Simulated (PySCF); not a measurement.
C2H8ClNSi. Atoms are numbered in the order given.

```xyz
13

C     -2.0110     1.3976     0.5229
C     -1.1992     0.1799     0.0702
N     -1.2317    -0.8565     1.1007
Si     0.6049     0.6790    -0.2092
Cl     1.6865    -1.0584    -0.6502
H     -1.6328     1.7862     1.4818
H     -3.0697     1.1226     0.6737
H     -1.9875     2.2071    -0.2244
H     -1.5976    -0.1512    -0.9163
H     -0.7034    -1.6771     0.8033
H     -2.1903    -1.1673     1.2676
H      1.1964     1.2971     1.0058
H      0.7281     1.6011    -1.3719
```

Geometry: B3LYP-D3(BJ)/def2-SVP. The structure was generated by enumeration; whether it is a known compound was not checked. One conformer was computed; it need not be the lowest.

Calculation: PySCF with PBE0/def2-TZVP.

ESP charges are fitted to the potential on shells at 1.4 to 2.0 van der Waals radii. Atomic charges (e):

```csv
atom,Mulliken,IAO,meta-Löwdin,Löwdin,ESP fit
C1,-0.40,-0.42,-0.34,?,-0.52
C2,-0.05,-0.27,-0.20,?,0.34
N3,-0.53,-0.60,-0.52,-0.16,-0.88
Si4,0.36,0.82,0.69,0.03,0.10
Cl5,-0.27,-0.34,-0.32,0.17,-0.16
H6,0.14,0.15,0.12,?,0.17
H7,0.12,0.14,0.11,?,0.14
H8,0.13,0.14,0.11,?,0.14
H9,0.09,0.12,0.09,0.14,0.00
H10,0.23,0.25,0.22,?,0.33
H11,0.22,0.25,0.22,?,0.35
H12,-0.01,-0.12,-0.09,-0.03,0.01
H13,-0.02,-0.13,-0.10,-0.03,-0.02
```

Task: Fill in the missing entries. (Estimate from the structure and the level; the computed values follow.)

Result: 
- C1, Löwdin: -0.32
- C2, Löwdin: -0.49
- H6, Löwdin: 0.13
- H7, Löwdin: 0.12
- H8, Löwdin: 0.13
- H10, Löwdin: 0.15
- H11, Löwdin: 0.15

Computed Mayer and Wiberg (Löwdin basis) orders of the bonds:
```json
[
 {"bond": "C1–C2", "Mayer": "0.98", "Wiberg": "1.27"},
 {"bond": "C2–N3", "Mayer": "0.95", "Wiberg": "1.42"},
 {"bond": "C2–Si4", "Mayer": "0.99", "Wiberg": "1.08"},
 {"bond": "Si4–Cl5", "Mayer": "1.09", "Wiberg": "1.75"},
 {"bond": "C1–H6", "Mayer": "0.97", "Wiberg": "0.90"},
 {"bond": "C1–H7", "Mayer": "0.96", "Wiberg": "0.90"},
 {"bond": "C1–H8", "Mayer": "0.97", "Wiberg": "0.90"},
 {"bond": "C2–H9", "Mayer": "0.92", "Wiberg": "0.82"},
 {"bond": "N3–H10", "Mayer": "0.92", "Wiberg": "0.94"},
 {"bond": "N3–H11", "Mayer": "0.92", "Wiberg": "0.95"},
 {"bond": "Si4–H12", "Mayer": "0.94", "Wiberg": "0.94"},
 {"bond": "Si4–H13", "Mayer": "0.94", "Wiberg": "0.93"}
]
```
